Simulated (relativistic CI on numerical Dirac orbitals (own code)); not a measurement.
## Sg XCII: q coefficients and field-shift factors

Computed by Dirac-Coulomb-Breit CI, KLI orbitals optimised for each configuration, derivatives by finite differences, unscaled Slater integrals, QED left out (own radial code, finite nucleus).

Configurations in the expansion (outside the closed core [Ne]): 3s2.3p3, 3s2.3p2.3d, 3s.3p4, 3s2.3p.3d2, 3p5, 3s.3p3.3d, 3p3.3d2, 3s.3p2.3d2. Levels of other configurations are missing.

With x = (α/α₀)² − 1 an excitation energy changes as ω = ω₀ + qx; K = 2q/ω₀ is the relative enhancement. Terms are leading LS components, so labels can repeat. The field-shift factor is F = δν/δ⟨r²⟩ for the transition from the lowest level.

Lowest level 3s2.3p3 2P°_3/2.

| Level | ω₀ (cm⁻¹) | q (cm⁻¹) | K | F (GHz/fm²) |
| --- | --- | --- | --- | --- |
| 3s2.3p2.3d 2D_3/2 | 3002594 | 343800 | 0.229 | 501 |
| 3s2.3p2.3d 2D_5/2 | 6594847 | 3.954e+06 | 1.2 | 1080 |
| 3s2.3p3 4S°_3/2 | 17474289 | 2.883e+07 | 3.3 | -35500 |
| 3s2.3p3 2D°_5/2 | 17602959 | 2.878e+07 | 3.27 | -35500 |
| 3s2.3p3 2P°_1/2 | 17812171 | 2.883e+07 | 3.24 | -35500 |
| 3s.3p4 4P_5/2 | 20170202 | 2.964e+07 | 2.94 | -176000 |
| 3s2.3p2.3d 4F_3/2 | 20350263 | 2.924e+07 | 2.87 | -70200 |
| 3s2.3p2.3d 4F_5/2 | 20409664 | 2.911e+07 | 2.85 | -43600 |
| 3s2.3p2.3d 4D_1/2 | 20442631 | 2.916e+07 | 2.85 | -48300 |
| 3s2.3p2.3d 2D_3/2 | 20539812 | 2.929e+07 | 2.85 | -86600 |
| 3s2.3p2.3d 2G_7/2 | 20544973 | 2.904e+07 | 2.83 | -34700 |
| 3s.3p4 2S_1/2 | 20548267 | 2.952e+07 | 2.87 | -135000 |
| 3s2.3p2.3d 2D_5/2 | 21005430 | 2.929e+07 | 2.79 | -44800 |
| 3s2.3p2.3d 2P_1/2 | 21230473 | 2.947e+07 | 2.78 | -80700 |
| 3s.3p4 2P_3/2 | 21324972 | 2.957e+07 | 2.77 | -108000 |
| 3s.3p3.3d 4D°_5/2 | 23128945 | 3.001e+07 | 2.6 | -187000 |
| 3s.3p3.3d 4D°_3/2 | 23149121 | 3.001e+07 | 2.59 | -188000 |
| 3s.3p3.3d 4P°_1/2 | 23197518 | 3.005e+07 | 2.59 | -193000 |
| 3s.3p3.3d 2F°_7/2 | 23282824 | 3.005e+07 | 2.58 | -194000 |
| 3s2.3p.3d2 4G°_5/2 | 23395899 | 2.955e+07 | 2.53 | -76200 |
| 3s.3p3.3d 2D°_3/2 | 23442636 | 2.991e+07 | 2.55 | -156000 |
| 3s.3p3.3d 4D°_1/2 | 23610740 | 2.987e+07 | 2.53 | -148000 |
| 3s.3p3.3d 2F°_5/2 | 23817247 | 2.994e+07 | 2.51 | -160000 |

At this charge energies of transitions that change n are usually good to better than 1 %, and those within a shell (Δn = 0) to a few per cent.
